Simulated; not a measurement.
Coulomb parameter of the 5d shell of the osmium ion Os+ in the model configuration [Xe] 4f14 5d4.5 6s1 6p1.5, as a second difference U = [E(n + 0.5) + E(n - 0.5) - 2 E(n)] / (0.5)^2 with all orbitals relaxed. "Bare": the charge of the atom changes with n. "Screened": the 6p shell takes up the change at fixed total charge, which measures U(5d,5d) + U(6p,6p) - 2 U(5d,6p). Calculated with a radial shooting solver on a logarithmic mesh with Libxc functionals: scalar-relativistic Kohn-Sham, PBEsol, spin-unpolarised, spherical densities, finite nucleus; Fermi nuclear charge, rms radius 5.4126 fm. Estimate both.

Answer. U(bare) = 10.755 eV, U(screened by 6p) = 2.189 eV, against the Slater integral F0(5d,5d) = 14.964 eV with frozen orbitals.

Time and hardware: 5 timed runs behind this needed 0.11 to 0.14 s of wall time each (median 0.12 s), on one thread (processor not recorded).
